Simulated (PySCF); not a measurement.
Highest harmonic wavenumber (cm⁻¹) of eight boron compounds: PBE-D3(BJ) beside PBE0-D3(BJ), computed with PySCF for isolated molecules in the bases named; differences from unrounded values. The eight are the first of their class met in an unordered collection, after screening for sound electronic states; none was chosen by its value. Each level has its own optimised geometry.

```
molecule                                                                                                                      basis  PBE0-D3(BJ)  PBE-D3(BJ)  difference
-------------------------------------------------------------------------------------------------------------------------  --------  -----------  ----------  ----------
B(H)(Me)2(SH2) (C2H9BS), SMILES CBC.S (of its parts, which are bonded in the computed structure), neutral, multiplicity 1  def2-SVP         3129           ?           ?
B(Br)(vinyl)(NH2) (C₂H₅BBrN), SMILES C=CB(N)Br                                                                             def2-SVP         3741        3619        -123
C2H8AsB, SMILES CB(C)[AsH2]                                                                                                def2-SVP         3162           ?           ?
BClBr2, SMILES BrB(Cl)Br                                                                                                   def2-SVP          955         919         -36
B(CCH)(Me)(OMe) (C4H7BO), SMILES C#CB(C)OC                                                                                 def2-SVP         3479        3395         -84
B(All)(H)2 (C₃H₇B), SMILES BCC=C                                                                                           def2-SVP         3260        3168         -92
B(H)(Br)(OEt) (C₂H₆BBrO), SMILES C(OBBr)C                                                                                  def2-SVP         3171           ?           ?
B(CCH)(Cl)(Me) (C₃H₄BCl), SMILES B(C)(C#C)Cl                                                                               def2-SVP         3476        3393         -84
```

Task: Some entries are withheld; supply them. (Estimate from the structure and the level; the computed values follow.)

Result: 
- B(H)(Me)2(SH2) (C2H9BS), SMILES CBC.S (of its parts, which are bonded in the computed structure), neutral, multiplicity 1, PBE-D3(BJ): 3038
- B(H)(Me)2(SH2) (C2H9BS), SMILES CBC.S (of its parts, which are bonded in the computed structure), neutral, multiplicity 1, difference: -90
- C2H8AsB, SMILES CB(C)[AsH2], PBE-D3(BJ): 3072
- C2H8AsB, SMILES CB(C)[AsH2], difference: -90
- B(H)(Br)(OEt) (C₂H₆BBrO), SMILES C(OBBr)C, PBE-D3(BJ): 3080
- B(H)(Br)(OEt) (C₂H₆BBrO), SMILES C(OBBr)C, difference: -91

PBE-D3(BJ) lies below PBE0-D3(BJ) in 8 and above it in 0 of the eight; the mean signed difference is -86 and the largest -123 cm⁻¹.
